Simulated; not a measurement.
Geometry (Å), basis def2-TZVPD:
```xyz
2

Si     0.00000     0.00000    -1.08889
S      0.00000     0.00000     0.95278
```

Output of a run of the program:

```
WARN dft: RAYON_NUM_THREADS=1 ignored (pool sized by the plan → 1); use --threads N
Functional definition: wB97X
integrals: 0.03 GiB planned
580 factors; their error is unknown
integrals: 0.06 GiB planned
130 factors; integrals over basis functions are off by at most 3.2e-4 eV
mean field: 0.39 GiB planned
mean field evaluation 1: about -18713.1709 eV, gradient 7.9e0 eV
mean field evaluation 2: about -18713.5568 eV, gradient 5.3e0 eV
mean field evaluation 4: about -18713.6978 eV, gradient 5.3e-1 eV
mean field evaluation 8: about -18713.7244 eV, gradient 1.0e-1 eV
mean field evaluation 16: about -18713.7251 eV, gradient 6.9e-4 eV
mean field -18713.72507626 eV, -687.7167119342 hartree, gradient 1.9e-5 eV, S^2 0.758517; 0 other end points of the search recorded, 0 dependent functions left out
reference -18713.72504749 eV, -687.7167108767 hartree; 16, 15 occupied and 73, 74 virtual orbitals, 580 factors
Total energy: -18713.72504749 eV, -687.7167108767 hartree
```

Write an input that produces this run.

One answer among several that fit: 
Input:
```yaml
crystal:
  periodic: [false, false, false]
  atoms:
    - {symbol: Si, position_ang: [-0.00000000, -0.00000000, -1.08888770]}
    - {symbol: S, position_ang: [0.00000000, 0.00000000, 0.95277674]}
basis:
  gaussian:
    orbitals: def2-TZVPD
hamiltonian:
  xc: {name: wB97X}
total_charge: -1
magnetization: {spin_polarized: true, initial_magnetization: 1}
```
